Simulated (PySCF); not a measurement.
A survey of $^{19}$F NMR shifts

PySCF 2.14 calculation with GFN2-xTB structure and shielding tensors at PBE0/pcSseg-1 (GIAO); one computed conformer, equivalent nuclei averaged, non-relativistic Hamiltonian, no solvent model.

Shieldings were converted by a linear fit to measured shifts: $^{19}$F (scatter 6.0 ppm rms, 7.0 ppm with the 5 outliers that the fit left out vs CFCl3, solution or neat liquid, with a term for F on sp3 carbon). A few per cent of atoms miss by over 2 rms, more outside the fitted compound classes.

Q: Give the $^{19}$F shifts of `O=P1(C(F)(F)C(F)(F)F)CCC1`, `C[C@@]1(OC(F)F)O[C@@H]1C#N`, `CC[C@H](CC(F)(F)F)C(=O)Cl`, `C=C/C=N\NCC(F)(F)F`.

A: 
```tsv
compound	environment	δ (ppm)
[O:1]=[P:2]1([C:3]([F:4])([F:5])[C:6]([F:7])([F:8])[F:9])[CH2:10][CH2:11][CH2:12]1	F7/8/9: fluorine of a CF3 group (×3)	-73.1
[O:1]=[P:2]1([C:3]([F:4])([F:5])[C:6]([F:7])([F:8])[F:9])[CH2:10][CH2:11][CH2:12]1	F4/5: fluorine of a CF2 group (×2)	-131.9
[CH3:1][C@@:2]1([O:3][CH:4]([F:5])[F:6])[O:7][C@@H:8]1[C:9]#[N:10]	F6: fluorine of a CF2 group	-73.8
[CH3:1][C@@:2]1([O:3][CH:4]([F:5])[F:6])[O:7][C@@H:8]1[C:9]#[N:10]	F5: fluorine of a CF2 group	-84.3
CC[C@H](CC(F)(F)F)C(=O)Cl	fluorine of a CF3 group (×3)	-68.4
C=C/C=N\NCC(F)(F)F	fluorine of a CF3 group (×3)	-75.7
```

Q: Match the shifts -46.0, -63.4, -75.0, -95.9 ppm to `C[C@@H]1CNN=C1C(F)(F)F`, `C[C@@]1(C(F)(F)F)CS1`, `N#Cc1scpc1F`, `FC(F)(F)SC1CC1`.

A: -46.0: FC(F)(F)SC1CC1 (fluorine of an SCF3 group); -63.4: C[C@@H]1CNN=C1C(F)(F)F (fluorine of a CF3 group); -75.0: C[C@@]1(C(F)(F)F)CS1 (fluorine of a CF3 group); -95.9: N#Cc1scpc1F (aryl fluorine).

Run times: 8 timed runs behind this (PBE0/pcSseg-1 NMR shielding; inputs of 9 to 19 atoms) took 13 s to 3.1 min of wall time each (median 37 s), on one thread of Arm Neoverse N1 or Arm Neoverse V1 (where recorded). Some hosts were shared, so the times are rough.
